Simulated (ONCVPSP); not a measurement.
LDA (Perdew-Wang 92) ONCV dataset for selenium (Se), fully relativistic all-electron reference.

The input file (ONCVPSP 4.0.1):

```
# ATOM AND REFERENCE CONFIGURATION
# atsym  z   nc   nv     iexc    psfile
  Se 34.00    6    2  -001012      upf
#
#   n    l    f
    1    0    2.00
    2    0    2.00
    2    1    6.00
    3    0    2.00
    3    1    6.00
    3    2   10.00
    4    0    1.75
    4    1    4.25
#
# PSEUDOPOTENTIAL AND OPTIMIZATION
# lmax
    2
#
#   l,   rc,      ep,       ncon, nbas, qcut
    0    1.15    0.00    4    7    5.60
    1    1.55    0.00    4    7    5.00
    2    1.20    0.03    4    9    8.20
#
# LOCAL POTENTIAL
# lloc, lpopt,  rc(5),   dvloc0
    4    5    1.05    2.00
#
# VANDERBILT-KLEINMAN-BYLANDER PROJECTORs
# l, nproj, debl
    0    1    1.00
    1    2    2.10
    2    2    3.00
#
# MODEL CORE CHARGE
# icmod, fcfact, rcfact
    3    5.00    1.20
#
# LOG DERIVATIVE ANALYSIS
# epsh1, epsh2, depsh
   -2.00    5.00    0.02
#
# OUTPUT GRID
# rlmax, drl
    6.00    0.01
#
# TEST CONFIGURATIONS
# ncnf
    4
# nvcnf
#   n    l    f
    2
    4    0    2.00
    4    1    4.00
#
    2
    4    0    2.00
    4    1    3.00
#
    2
    4    0    2.00
    4    1    2.00
#
    2
    4    0    2.00
    4    1    3.50
#
```

Command:

```bash
oncvpspr.x < Se.dat > Se.out
```

The program printed (shortened: citation, most of the input echo, consistency checks and plot data are left out):

```
ONCVPSP  (Optimized Norm-Conservinng Vanderbilt PSeudopotential)
relativistic version 4.0.1

#   n    l    f        energy (Ha)
    1    0    2.00    -4.5862899D+02
    2    0    2.00    -5.8960022D+01
    2    1    6.00    -5.1415701D+01    -5.2947284D+01
    3    0    2.00    -7.8273620D+00
    3    1    6.00    -5.5545444D+00    -5.7708036D+00
    3    2   10.00    -1.9626129D+00    -1.9955689D+00
    4    0    1.75    -6.5017481D-01
    4    1    4.25    -2.4561361D-01    -2.6003741D-01

Reference configufation results
  iterations    22
  all-electron total energy (Ha)   -2.42683692D+03

Begin loop to  construct optimized pseudo wave functions
and semi-local pseudopoentials for all angular momenta

Calculating optimized projector #   1

 for l=   0

    Fraction of norm inside rc  0.141575
    Optimizing pswf for qcut=   5.59 a_B^-1,  ecut=  15.63 Ha

optimize: ERROR ps0norm > uunorm, code will stop
```

The run stopped because the continuity conditions at rc already need more norm inside rc than the all-electron wave has, so norm conservation cannot be met.

The run took about 0.24 s on one core of a shared server CPU.
